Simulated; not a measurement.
Isolated molecules relaxed with PBE0-D4/def2-TZVP; ΔE leaves out vibrations. CCSD(T)/CBS adds triple-zeta CCSD(T) − MP2 to the extrapolated MP2 energy (def2 sets, frozen cores). This one scheme is used for every species. Functionals use def2-TZVPP. B3LYP here is the variant with VWN-RPA as its local correlation; programs differ in this. Each species was taken in one conformer, which may not be the lowest.

`N[Si](O)(Cl)Cl` + ethylene → `C=C[Si](O)(Cl)Cl` + NH₃  (formal exchange of groups at the Si–N bond)

`N[Si](O)(Cl)Cl`:

Cartesian coordinates in Å:
```
N -0.237 0.547 1.075
Si 0.279 -0.064 -0.416
O -0.882 -0.953 -1.125
Cl 0.744 1.336 -1.823
Cl 1.964 -1.149 -0.019
H -1.046 1.147 1.119
H 0.444 0.786 1.778
H -1.265 -1.650 -0.588
```

`C=C`:

Cartesian coordinates in Å:
```
C 0.086 -0.513 -0.408
C -0.086 0.513 0.408
H -0.740 -0.944 -0.964
H 1.060 -0.966 -0.556
H 0.740 0.944 0.964
H -1.060 0.966 0.556
```

`C=C[Si](O)(Cl)Cl`:

Cartesian coordinates in Å:
```
C -0.553 1.650 0.320
C 0.517 0.902 0.070
Si 0.406 -0.909 -0.189
O -1.153 -1.346 -0.052
Cl 1.139 -1.429 -2.030
Cl 1.556 -1.912 1.179
H -0.478 2.723 0.472
H -1.547 1.218 0.383
H 1.497 1.371 0.014
H -1.384 -2.269 -0.167
```

NH₃:

```xyz
4

N    -0.114   -0.081    0.245
H    -0.041    0.927    0.178
H     0.819   -0.455    0.122
H    -0.665   -0.392   -0.545
```

CCSD(T)/CBS gives +13.0 kcal/mol.

**Question.** Another level gave +12.8 kcal/mol. Which?
A. HF/def2-TZVPP
B. B3LYP/def2-TZVPP
C. MP2/def2-TZVPP
D. PBE-D4/def2-TZVPP

**Answer.** C. MP2/def2-TZVPP 12.8, PBE-D4 11.2, B3LYP 13.9, HF/def2-TZVPP 16.1 kcal/mol.

Largest T1 diagnostic among the species: 0.011.

The D4 term adds −1.0 kcal/mol with B3LYP and −0.6 kcal/mol with PBE0; it sums over pairs of atoms, weighted by their polarisabilities, and B3LYP, whose exchange is more repulsive, gets the larger term. From PBE to PBE0 (25 % exact exchange), in def2-TZVPP and without D4, ΔE moves by +0.9 kcal/mol. In def2-TZVPP, CCSD(T) changes the Hartree–Fock value by −3.2 kcal/mol (the triples alone add −0.6 kcal/mol) and MP2 changes it by −3.4 kcal/mol.

CCSD(T)/CBS has its own doubt, a few kJ/mol and more with outer-core shells, so smaller differences from it don't rank the levels.

Wall times of runs on species here (4 to 10 atoms): PBE-D4/def2-TZVPP single point (4 runs), 0.65 to 11 s each on 2 threads, plus one NVIDIA H100 GPU for one of the runs; PBE0-D4/def2-TZVPP single point (4 runs), 0.46 to 12 s each on 2 threads, plus one NVIDIA H100 GPU for one of the runs; PBE0-D4/def2-TZVP relaxation (4 runs), 2.4 to 25 s each on 2 threads, plus one NVIDIA H100 GPU for 2 of the runs; PBE0-D4/def2-TZVP vibrational analysis (3 runs), 7.5 to 77 s each on 2 threads, plus one NVIDIA H100 GPU for one of the runs. The processor was AMD EPYC 7R13. The hosts and some GPUs were shared with other jobs. The program was a development build.
